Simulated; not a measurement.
Diborane mono Et (C2H10B2). Total charge 0; singlet. Geometry PBE-D4/def2-SVP, basis def2-TZVP.

```csv
run,HOMO (eV),LUMO (eV)
A,-7.64,-1.26
B,-7.32,-1.50
C,-8.54,-0.79
D,-7.35,-1.60
E,-11.53,1.66
F,-10.06,0.50
```

LC-ωPBE has ω = 0.4 bohr⁻¹. B3LYP takes the VWN-RPA correlation.

Problem. The runs used B3LYP, BHLYP, LC-ωPBE, PBE, r2SCAN, revPBE. Estimate which is which.

Solution. A r2SCAN (0 % exact exchange); B revPBE (0 % exact exchange); C B3LYP (20 % exact exchange); D PBE (0 % exact exchange); E LC-ωPBE (range-separated); F BHLYP (50 % exact exchange). Exact exchange lowers occupied and raises empty levels; among semilocal functionals meta-GGAs tend to open the gap a little, and such runs are hard to tell apart. The gap grows from 5.75 eV (PBE) to 13.19 eV (LC-ωPBE).

Timing: 6 timed runs behind this (inputs of 14 atoms) needed 1.3 to 2.5 s of wall time each (median 1.6 s), on 4 threads of Arm Neoverse V2. The hosts were shared, so the times are rough. The program was a development build.
